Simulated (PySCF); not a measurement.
An unknown is described by computed data only.

Formula: C2H12GeOSi2.

- UV, strongest line: among the 10 lowest singlet transitions: S7 at 7.44 eV (167 nm, f = 0.128) [TDDFT B3LYP/def2-SVPD]
- 13C NMR: chemical shifts (computed TMS as zero) by class: 54.5 (1 C), -6.4 (1 C) ppm [GIAO B97-2/pcSseg-1]
- 1H NMR: chemical shifts (computed TMS as zero) by class: 5.39 (1 H), 3.97 (3 H), 3.57 (3 H), 3.39 (3 H), 0.60 (1 H), -0.41 (1 H) ppm [GIAO B97-2/pcSseg-1]
- UV, first state: lowest singlet excitation: 6.52 eV (190 nm, f = 0.010) [TDDFT B3LYP/def2-SVPD]
- Rotational structure: rotational constants A, B, C: 1.652, 0.870, 0.655 GHz [PBE0-D3(BJ)/def2-SVP]
- Valence photoelectron: vertical ionisation energy: 9.50 eV [ΔSCF B3LYP/def2-SVPD]

The electronic properties come from PySCF, for the isolated species, density fitting. Levels stand in brackets. The structure is a single PBE0-D3(BJ)/def2-SVP conformer in the gas phase; no vibrational or solvent corrections. Relativistic effects, spin–orbit coupling among them, are left out although an element past zinc is present. NMR classes are plain means over equivalent atoms (diastereotopic ones count apart unless rotation or inversion swaps them), as if these changed places fast.

Question: Propose a structure and show how it fits.

Answer: Numbering: `[CH3:1][O:2][Si@@H:3]([GeH3:4])[CH2:5][SiH3:6]`. 2 carbons fall into 2 classes; from least to most shielded: methoxy carbon [C1] (54.5 ppm), sp3 carbon bound to silicon [C5] (-6.4 ppm). Hydrogen classes from least to most shielded: 1 H on an oxygen-bound silicon, Si3 (5.39 ppm), 3 H on an SiH3 silicon, Si6 (3.97 ppm), 3 H on a methoxy carbon, C1 (3.57 ppm), 3 H on a germanium bonded to Si and 3 H, Ge4 (3.39 ppm), 1 H on an sp3 carbon bound to silicon, C5 (0.60 ppm), 1 H on an sp3 carbon bound to silicon, C5 (-0.41 ppm). The first electron is taken from the HOMO, whose largest Löwdin shares are 0.23 on the germanium bonded to Si and 3 H, 0.20 on the oxygen-bound silicon, 0.19 on the silyl ether oxygen and 0.13 on the sp3 carbon bound to silicon. The optimised geometry has point group C1 and is an asymmetric top. Structure: `CO[Si@@H]([GeH3])C[SiH3]`. Computed isomers that give other values at the same levels: `CO[Si@@H]([SiH3])[GeH2][CH3]` (1H chemical shifts (computed TMS as zero) by class: 5.50 (1 H), 3.91 (1 H), 3.60 (1 H), 3.50 (3 H), 3.47 (3 H), 0.44 (3 H) ppm); `C[C@@H]([SiH3])[SiH2][O][GeH3]` (13C chemical shifts (computed TMS as zero) by class: 13.2 (1 C), 4.8 (1 C) ppm); `CCO[SiH2][SiH2][GeH3]` (13C chemical shifts (computed TMS as zero) by class: 65.1 (1 C), 20.3 (1 C) ppm). The assignments are read from this structure; whether some other isomer fits the data as well wasn't checked. The mirror image fits equally. NMR values of atoms bound to Ge lack the spin–orbit term that these neighbours bring.

Shape of the structure used: `[CH3:1][O:2][Si@@H:3]([GeH3:4])[CH2:5][SiH3:6]`: C1–O2–Si3–Ge4 172°, O2–Si3–C5–Si6 -45°.

Wall times with 18 atoms in the input: B97-2/pcSseg-1 NMR shielding (4 runs), 32 to 54 s each; PBE0-D3(BJ)/def2-SVP geometry optimisation, 5.1 min; TDDFT B3LYP/def2-SVPD, 11 min. They ran on one thread of various Arm Neoverse processors. Each time covers all that its run computed. The hosts were shared with other jobs, which can slow a run.
